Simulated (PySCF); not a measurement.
Gas-phase reaction: 2 InCH3 + 2 CH4 = 2 InH3 + C4H8 (1-butene)

Computed with PySCF (xtb for GFN2) and rigid-rotor harmonic-oscillator thermochemistry at 1 bar. S°(298 K) at PBE0/def2-TZVP differs from the NASA 1993 table for C4H8 (1-butene) (-15 J/mol/K); whether the harmonic model or the table's entry is off was not settled. † marks an energy on the PBE0/def2-TZVP geometry and frequencies; other levels use their own. MP2 and CCSD(T) freeze the core. All species are closed-shell singlets. B3LYP is the form with VWN-RPA correlation. In: scalar-relativistic def2 core potential, no spin-orbit coupling. InCH3, InH3: computed as isolated molecules; such fragments, hydroxides, amides, oligomers or adducts are transient or little studied in the gas. MP2 isn't extrapolated to the basis-set limit; its ΔH°(298 K) is 200.3 kJ in def2-SVP and 256.0 kJ in def2-TZVPP. CCSD(T) isn't extrapolated to the basis-set limit. The harmonic model lacks anharmonicity and excited electronic states, which grow with temperature; levels with a mode under 35 cm⁻¹ are left out. Internal rotation in C4H8 (1-butene) is treated as a harmonic vibration of one conformer, which makes the entropy rough.

```
level               ΔE electronic, kJ  ΔH°(298 K), kJ  ΔS°(298 K), J/K  ΔG°(1600 K), kJ
------------------  -----------------  --------------  ---------------  ---------------
B3LYP/def2-TZVP†                  305             262             -140              456
CCSD(T)/def2-SVP†                 249             206             -140              399
GFN2-xTB                          271             218             -143              407
M06-2X/def2-TZVP†                 288             245             -140              439
MP2/def2-TZVPP†                   299             256             -140              449
PBE/def2-SVP                      268             224             -141              418
PBE0/def2-QZVP†                   274             231             -140              425
PBE0/def2-SVP†                    258             215             -140              408
r2SCAN/def2-TZVP†                 262             219             -140              413
LDA/def2-TZVP†                    217             174             -140              368
ωB97X-V/def2-TZVP†                234             191             -140              384
```
ΔH° is lowest at LDA/def2-TZVP† and highest at B3LYP/def2-TZVP†. No reference value is set beside these.
